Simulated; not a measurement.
Rf2+, configuration [Rn] 5f14 7s2 (the NIST ground configuration).

Method: scalar-relativistic Kohn-Sham, LDA (Slater exchange, Perdew-Wang correlation), spin-polarised, spherical densities, finite nucleus; Fermi nuclear charge, rms radius 5.95 fm (estimated from 0.836 A^(1/3) + 0.57 fm); computed with a radial shooting solver on a logarithmic mesh with Libxc functionals.

Energy parts (hartree):
| part | energy |
|---|---|
| total | -38441.9382 |
| kinetic | 48059.8311 |
| electron-nucleus | -99887.6626 |
| Hartree | 13959.8990 |
| exchange-correlation | -574.0057 |

Orbitals (lengths in bohr, moments of r in powers of bohr; <r^-3> diverges for s and p1/2):
orbital  occ.  eigenvalue (hartree)       <r^4>  <r^-3>
1s          2             -5789.910   9.885e-08       -
2s          2             -1138.380  0.00001265       -
2p          6             -897.6460  0.00001338   81600
3s          2             -298.8153   0.0004457       -
3p          6             -233.7630   0.0005954   20790
3d         10             -187.7341   0.0004699    2028
4s          2             -81.90065    0.008508       -
4p          6             -60.76719     0.01278    5826
4d         10             -43.23626     0.01559   529.6
4f         14             -25.95848     0.01513   123.3
5s          2             -19.94649      0.1322       -
5p          6             -13.05619      0.2310    1566
5d         10              -6.92259      0.4320   121.0
5f         14              -1.34251       2.178   16.46
6s          2              -3.54305       2.998       -
6p          6              -1.92093       8.135   247.1
7s          2              -0.75936       111.1       -

The highest occupied level is 7s at -20.663 eV. The electron density at the nucleus is 1.942e+07 e/bohr^3 (large components only). Summed over all electrons, <r^2> = 61.05 bohr^2, which gives a Langevin (diamagnetic) susceptibility term of -48.4 x 10^-6 cm^3/mol.

The calculation behind this took 0.37 s (wall time) on one thread (processor not recorded).
